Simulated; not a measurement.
Reactions of CH7ClO2Si2 (`C[SiH](O)[SiH](O)Cl`).

Calculated with an electronic-structure code (gas phase, PBE0-D4/def2-TZVP geometries, no zero-point term in ΔE). CCSD(T)/CBS is the MP2 limit (def2-TZVPP, def2-QZVPP) plus CCSD(T) − MP2 in def2-TZVPP, frozen cores. This one scheme is used for every species, atoms too. No spin–orbit coupling; open shells (•) take unrestricted orbitals. Spin–orbit coupling would lower the free atoms: a little for C, Cl, O, Si. Scalar relativity is left out up to krypton. One conformer a species, not always the lowest.

(1) Order these by ΔE at CCSD(T)/CBS, lowest first. (Estimate.)
A. `C[Si@@H](O)[Si@H](O)Cl` + `NCS` → `C[SiH](O)CS` + `N[SiH](O)Cl`
B. `C[Si@@H](O)[Si@H](O)Cl` → `[CH3]`• + `O[SiH][SiH](O)Cl`•
C. `C[Si@@H](O)[Si@H](O)Cl` + H–F → `O[Si@H](Cl)[Si@@H](O)F` + CH₄
D. `C[Si@@H](O)[Si@H](O)Cl` → C• + Cl• + 7 H• + 2 O• + 2 Si•
E. `C[Si@@H](O)[Si@H](O)Cl` + `FCCl` → `O[SiH](Cl)Cl` + `C[SiH](O)CF`
F. `C[Si@@H](O)[Si@H](O)Cl` + `[F][Zn][CH2]S` → `O[Si@H](Cl)[Si@@H](O)F` + `[CH3][Zn][CH2]S`
G. `C[Si@@H](O)[Si@H](O)Cl` + `BC` → `C[SiH2]O` + `CB[SiH](O)Cl`
H. `C[Si@@H](O)[Si@H](O)Cl` → `C[SiH](O)O` + `[SiH]Cl`

Largest T1 diagnostic: 0.016, for `[F][Zn][CH2]S`.

## Answers

(1) A (-173.3 kJ/mol), E (-163.2 kJ/mol), C (-149.6 kJ/mol), F (-48.6 kJ/mol), G (+6.2 kJ/mol), H (+167.3 kJ/mol), B (+385.7 kJ/mol), D (+4755.2 kJ/mol).

Wall-clock times of runs on species here (2 to 13 atoms): PBE0-D4/def2-TZVPP single point (19 runs), 0.15 to 11 s each on 2 to 4 threads, plus one NVIDIA H100 GPU for one of the runs; PBE0-D4/def2-TZVP vibrational analysis (13 runs), 1.2 s to 3.6 min each on 2 to 4 threads. They ran on various AMD EPYC, Arm Neoverse and Intel Xeon processors (where recorded). Some hosts and some GPUs were shared with other jobs. The program was a development build.
